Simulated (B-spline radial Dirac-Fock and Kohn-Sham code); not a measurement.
## Total and shell-resolved photoionisation of Cm⁴⁺

System: Cm⁴⁺ in the configuration 1s2 2s2 2p6 3s2 3p6 3d10 4s2 4p6 4d10 4f14 5s2 5p6 5d10 5f6 6s2 6p6.

Method: independent-particle photoionisation in a Dirac-Hartree-Slater potential with a Latter tail, all multipoles, thresholds from Dirac-Fock ΔSCF. Computed with a radial B-spline solver.

Computed thresholds (eV): K 128282.0, L1 24584.7, L2 23704.9, L3 19022.6, M1 6398.6, M2 6000.0, M3 4900.0, M4 4280.2, M5 4065.2, N1 1744.6, N2 1562.0, N3 1266.5, N4 977.3, N5 923.8, N6 541.3, N7 527.3, O1 442.1, O2 366.8, O3 294.2, O4 180.9, O5 169.9, O6 52.16, O7 50.71, P1 104.3, P2 78.95, P3 65.26.

```tsv
photon energy (eV)	total (b)	K (%)	L (%)	M (%)	N (%)	O (%)	P (%)
71.3	1.576e+07	–	–	–	–	94.9	5.1
101	8.469e+06	–	–	–	–	91.1	8.9
159	1.147e+06	–	–	–	–	73.7	26.3
192	1.606e+06	–	–	–	–	87.0	13.0
246	594500	–	–	–	–	77.1	22.9
311	746700	–	–	–	–	87.2	12.8
323	737700	–	–	–	–	87.7	12.3
399	779000	–	–	–	–	91.2	8.8
799	3.677e+06	–	–	–	87.0	12.3	0.7
826	3.496e+06	–	–	–	86.8	12.4	0.7
1840	1.054e+06	–	–	–	87.1	12.1	0.8
1880	1.008e+06	–	–	–	87.0	12.2	0.8
3110	334900	–	–	–	84.8	14.2	1.0
3540	249300	–	–	–	84.2	14.6	1.1
4280	370800	–	–	56.8	36.1	6.6	0.5
6840	208700	–	–	75.1	20.3	4.2	0.4
21200	27400	–	56.8	32.1	8.7	2.1	0.3
27100	23640	–	73.7	19.6	5.3	1.3	0.2
86500	1136	–	75.0	18.5	5.0	1.3	0.2
95600	868.9	–	75.0	18.4	5.0	1.3	0.2
```

Run: 6.5 s of CPU time on 1 thread of Intel(R) Xeon(R) Platinum 8375C CPU @ 2.90GHz (shared host), peak memory 0.52 GiB.
